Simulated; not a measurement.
Input (BHLYP/def2-TZVPD):

Input:
```yaml
crystal:
  periodic: [false, false, false]
  atoms:
    - {symbol: Zn, position_ang: [-0.00000000, -0.00000000, -0.79086917]}
    - {symbol: Cl, position_ang: [0.00000000, 0.00000000, 1.39565148]}
basis:
  gaussian:
    orbitals: def2-TZVPD
hamiltonian:
  xc: {name: BHLYP}
magnetization: {spin_polarized: true, initial_magnetization: 1}
output: {forces: true}
```

End of the output:

```
integrals: 0.04 GiB planned
687 factors; integrals over basis functions are off by at most 1.2e-3 eV
mean field: 0.48 GiB planned
mean field evaluation 1: about -60940.9784 eV, gradient 1.6e1 eV
mean field evaluation 2: about -60940.8717 eV, gradient 2.2e1 eV
mean field evaluation 4: about -60942.2271 eV, gradient 9.3e-1 eV
mean field evaluation 8: about -60942.3642 eV, gradient 1.8e-1 eV
mean field evaluation 16: about -60942.3647 eV, gradient 1.5e-4 eV
mean field -60942.36467051 eV, -2239.5905934229 hartree, gradient 2.1e-5 eV, S^2 0.752848; 0 other end points of the search recorded, 0 dependent functions left out
the calculation of the forces begins
reference -60942.36480429 eV, -2239.5905983392 hartree; 24, 23 occupied and 73, 74 virtual orbitals, 687 factors
Total energy: -60942.36480429 eV, -2239.5905983392 hartree
Atom 0 at    -0.000000    -0.000000    -0.790869 Å, force     0.000000    -0.000000     0.167237 eV/Å
Atom 1 at     0.000000     0.000000     1.395651 Å, force     0.000000     0.000000    -0.167237 eV/Å
Dipole moment:     0.000000     0.000000    -0.667767 e Å
```

The spin state was set by rule; other spins were not relaxed.
